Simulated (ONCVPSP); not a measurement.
**gold: ONCV pseudisation with LDA (Perdew-Wang 92), scalar-relativistic reference atom.**

The input file (ONCVPSP 4.0.1):

```
# ATOM AND REFERENCE CONFIGURATION
# atsym  z   nc   nv     iexc    psfile
  Au 79.00   10    4  -001012      upf
#
#   n    l    f
    1    0    2.00
    2    0    2.00
    2    1    6.00
    3    0    2.00
    3    1    6.00
    3    2   10.00
    4    0    2.00
    4    1    6.00
    4    2   10.00
    4    3   14.00
    5    0    2.00
    5    1    6.00
    5    2   10.00
    6    0    1.00
#
# PSEUDOPOTENTIAL AND OPTIMIZATION
# lmax
    2
#
#   l,   rc,      ep,       ncon, nbas, qcut
    0    1.20    0.00    4    7   11.90
    1    1.70    0.00    4    8    7.50
    2    1.20    0.00    4    8   15.70
#
# LOCAL POTENTIAL
# lloc, lpopt,  rc(5),   dvloc0
    2    5    1.20    0.00
#
# VANDERBILT-KLEINMAN-BYLANDER PROJECTORs
# l, nproj, debl
    0    3    2.70
    1    2    1.20
    2    0    2.60
#
# MODEL CORE CHARGE
# icmod, fcfact, rcfact
    1    0.60    0.00
#
# LOG DERIVATIVE ANALYSIS
# epsh1, epsh2, depsh
   -5.00    5.00    0.04
#
# OUTPUT GRID
# rlmax, drl
    6.00    0.01
#
# TEST CONFIGURATIONS
# ncnf
    4
# nvcnf
#   n    l    f
    4
    5    0    2.00
    5    1    6.00
    5    2   10.00
    6    0    0.00
#
    4
    5    0    2.00
    5    1    6.00
    5    2    9.00
    6    0    0.00
#
    4
    5    0    2.00
    5    1    6.00
    5    2    8.00
    6    0    0.00
#
    4
    5    0    2.00
    5    1    6.00
    5    2   10.00
    6    0    0.50
#
```

Command:

```bash
oncvpsp.x < Au.dat > Au.out
```

The program printed (shortened: citation, most of the input echo, consistency checks and plot data are left out):

```
ONCVPSP  (Optimized Norm-Conservinng Vanderbilt PSeudopotential)
scalar-relativistic version 4.0.1

#   n    l    f        energy (Ha)
    1    0    2.00    -2.9665394E+03
    2    0    2.00    -5.2345781E+02
    2    1    6.00    -4.5265582E+02
    3    0    2.00    -1.2353693E+02
    3    1    6.00    -1.0300644E+02
    3    2   10.00    -8.1053434E+01
    4    0    2.00    -2.6789324E+01
    4    1    6.00    -2.0056086E+01
    4    2   10.00    -1.1975378E+01
    4    3   14.00    -2.9980874E+00
    5    0    2.00    -3.9974981E+00
    5    1    6.00    -2.2071868E+00
    5    2   10.00    -2.6150086E-01
    6    0    1.00    -2.2354007E-01

Reference configufation results
  iterations    29
  all-electron total energy (Ha)   -1.90013644D+04

Begin loop to  construct optimized pseudo wave functions
and semi-local pseudopoentials for all angular momenta

   Wellstate for l =  0  n =  7
     eigenvalue =   2.4765
     asymptotic potential =   2.9765
     half-point radius =  2.5655

Calculating optimized projector #   1

 for l=   0

    Fraction of norm inside rc  0.830743
    Optimizing pswf for qcut=  11.90 a_B^-1,  ecut=  70.85 Ha
    Residual kinetic energy error=  3.93D-07 Ha
 ERROR pspot:  first pseudo wave function has node,          program will stop
 ERROR pspot: try changing psp parameters for this l
```

The run stopped because the optimised pseudo-wave of the first projector has a node, so the radial equation cannot be inverted for a potential.

The run took about 0.17 s on one core of a shared server CPU.
